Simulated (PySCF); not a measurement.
# Relativistic effects on the NMR shieldings of SMILES C[C@@H](F)[SnH3], C$_{2}$H$_{7}$FSn

Molfile (atoms numbered from 1):
```
C2H7FSn
     RDKit          3D

 11 10  0  0  0  0  0  0  0  0999 V2000
   -1.2931    0.2591   -0.2325 C   0  0  0  0  0  0  0  0  0  0  0  0
   -0.0018    1.0299   -0.1188 C   0  0  1  0  0  0  0  0  0  0  0  0
    0.0135    1.7376    1.0733 F   0  0  0  0  0  0  0  0  0  0  0  0
    1.7888   -0.2289   -0.1451 Sn  0  0  0  0  0  4  0  0  0  0  0  0
   -2.1537    0.9419   -0.1394 H   0  0  0  0  0  0  0  0  0  0  0  0
   -1.3595   -0.2401   -1.2116 H   0  0  0  0  0  0  0  0  0  0  0  0
   -1.3826   -0.5071    0.5524 H   0  0  0  0  0  0  0  0  0  0  0  0
    0.0749    1.7636   -0.9404 H   0  0  0  0  0  0  0  0  0  0  0  0
    2.0127   -0.9180   -1.7027 H   0  0  0  0  0  0  0  0  0  0  0  0
    3.1593    0.7084    0.2704 H   0  0  0  0  0  0  0  0  0  0  0  0
    1.5692   -1.4841    1.0036 H   0  0  0  0  0  0  0  0  0  0  0  0
  1  2  1  0
  2  3  1  0
  2  4  1  0
  1  5  1  0
  1  6  1  0
  1  7  1  0
  2  8  1  6
  4  9  1  0
  4 10  1  0
  4 11  1  0
M  END
```

Level of theory for the GIAO shieldings: PBE0/pcJ-1 (dyall-v2z on Sn), no solvent, finite nuclei, structure from PBE0-D3(BJ)/def2-SVP (PySCF integrals, density fitting).

Equivalent atoms are averaged.

Isotropic shieldings, without relativity:
```csv
atoms,σ (ppm)
Sn4,2970
F3,402.7
C1,160.5
C2,96.8
H5/H6/H7,29.67
H8,26.23
H9/H10/H11,27.28
```

Problem. Give the shieldings of the two-component calculation and the changes.

Solution. 
```
     atoms  place against the nearest atom past Zn  scalar change  spin change  σ, full (ppm)
       Sn4                                  itself             -8         +831           3793
        F3                            2 bonds away           -7.1         +4.0          399.5
        C1                            2 bonds away            0.0         +0.5          161.0
        C2                                  bonded           -3.6         +3.7           96.9
  H5/H6/H7                            3 bonds away          -0.01        -0.05          29.61
        H8                            2 bonds away          -0.10        -0.16          25.97
H9/H10/H11                                  bonded          -0.41        -0.40          26.47
```

Scalar change: spin-free X2C less non-relativistic. Spin change: spin–orbit X2C less spin-free X2C; at a heavy nucleus it also holds the spin-dependent field terms, which shield all compounds of the element alike (a few ppm at F already). Among H and C the largest spin change is at C2 (bonded): shielded by 3.7 ppm, so its chemical shift falls against a spin-free estimate.

Problem. How much does spin–orbit coupling lower the total energy, and what happens to the HOMO–LUMO gap?

Solution. With screened-nuclear spin–orbit coupling the energy falls by 22.8 eV, nearly all of it in the cores of the heavy atoms; the gap goes from 8.11 to 8.10 eV.

Time and hardware: 3 timed runs behind this (PBE0/pcJ-1 Sn:dyall-v2z NMR shielding; inputs of 11 atoms) needed 46 s to 2.7 min of wall time each, on one thread of Arm Neoverse V1. The hosts were shared, so the times are rough.
